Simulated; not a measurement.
Reaction (ligand exchange at a Ga–C bond): `N[CH2][GaH][OH]` + NH₃ → `[NH2][GaH][OH]` + CH₃NH₂

Isolated molecules relaxed with PBE0-D4/def2-TZVP; ΔE leaves out vibrations. CBS: MP2 limit from def2 TZ/QZ plus the TZ coupled-cluster correction, frozen cores. This one scheme is used for every species. Functionals use def2-TZVPP. For Ga outer-core shells are correlated without core-valence functions, which leaves a few kJ/mol of doubt a bond. Scalar relativity is left out up to krypton. Each species was taken in one conformer, which may not be the lowest.

`N[CH2][GaH][OH]`:

Z-matrix (Å, degrees):
```
C
Ga 1 1.994
N 1 1.463 2 117.1
H 1 1.095 2 108.7 3 -123.5
H 1 1.095 2 108.6 3 123.4
O 2 1.796 1 121.5 3 178.8
H 2 1.568 1 125.6 3 -1.1
H 3 1.012 1 111.0 2 -59.1
H 3 1.012 1 111.0 2 58.8
H 6 0.959 2 114.6 1 0.0
```

NH₃:

```xyz
4

N    -0.153    0.229    0.059
H     0.807    0.464   -0.163
H    -0.128   -0.417    0.838
H    -0.526   -0.276   -0.735
```

`[NH2][GaH][OH]`:

Z-matrix (Å, degrees):
```
N
Ga 1 1.813
H 1 1.005 2 123.2
H 1 1.005 2 124.9 3 180.0
O 2 1.789 1 117.7 3 -180.0
H 2 1.547 1 124.0 3 0.0
H 5 0.959 2 114.5 1 0.0
```

CH₃NH₂:

Z-matrix (Å, degrees):
```
C
N 1 1.453
H 1 1.092 2 109.4
H 1 1.100 2 115.4 3 -121.6
H 1 1.092 2 109.4 3 116.8
H 2 1.012 1 110.6 3 62.6
H 2 1.012 1 110.6 3 -179.3
```

Question: Is it downhill or uphill in electronic energy at CCSD(T)/CBS, and by how much? (Estimate.)

Answer: Computed: Downhill: ΔE = -72.0 kJ/mol.

Question: What do these levels give: PBE-D4, PBE0-D4, ωB97X-V, B2PLYP, PBE, HF/def2-TZVPP, MP2/def2-TZVPP, CCSD(T)/def2-TZVPP, SCS-MP2/def2-QZVPP, HF/CBS(def2), MP2/CBS(def2), CCSD/CBS(def2)? (Estimate.)

Answer: Computed: PBE-D4 -58.5, PBE0-D4 -65.6, ωB97X-V -72.7, B2PLYP -73.7, PBE -60.4, HF/def2-TZVPP -89.5, MP2/def2-TZVPP -74.5, CCSD(T)/def2-TZVPP -72.5, SCS-MP2/def2-QZVPP -77.2, HF/CBS(def2) -90.7, MP2/CBS(def2) -74.1, CCSD/CBS(def2) -74.6 kJ/mol.

Largest T1 diagnostic among the species: 0.014.

The D4 term adds +3.1 kJ/mol with B3LYP and +1.8 kJ/mol with PBE0; it sums over pairs of atoms, weighted by their polarisabilities, and B3LYP, whose exchange is more repulsive, gets the larger term. From PBE to PBE0 (25 % exact exchange), in def2-TZVPP and without D4, ΔE moves by −7.0 kJ/mol. In def2-TZVPP, CCSD(T) changes the Hartree–Fock value by +17.0 kJ/mol (the triples alone add +2.6 kJ/mol) and MP2 changes it by +14.9 kJ/mol.

B3LYP here is the variant with VWN-RPA as its local correlation; programs differ in this.

Wall-clock times of runs on species here (4 to 10 atoms): PBE-D4/def2-TZVPP single point (4 runs), 1.1 to 2 s each on 2 to 4 threads; PBE0-D4/def2-TZVPP single point (4 runs), 0.46 to 2.5 s each on 2 to 4 threads; PBE0-D4/def2-TZVP relaxation (4 runs), 2.4 to 21 s each on 2 to 4 threads; CCSD(T)/def2-QZVPP single point, 10 s on 2 threads; CCSD(T)/def2-TZVPP single point (4 runs), 1.6 s to 2 min each on 2 to 4 threads; PBE0-D4/def2-TZVP vibrational analysis (3 runs), 7.5 to 56 s each on 2 threads. They ran on AMD EPYC 7R13 or Arm Neoverse V2 (where recorded). Some hosts were shared, so the times are rough. The program was a development build.
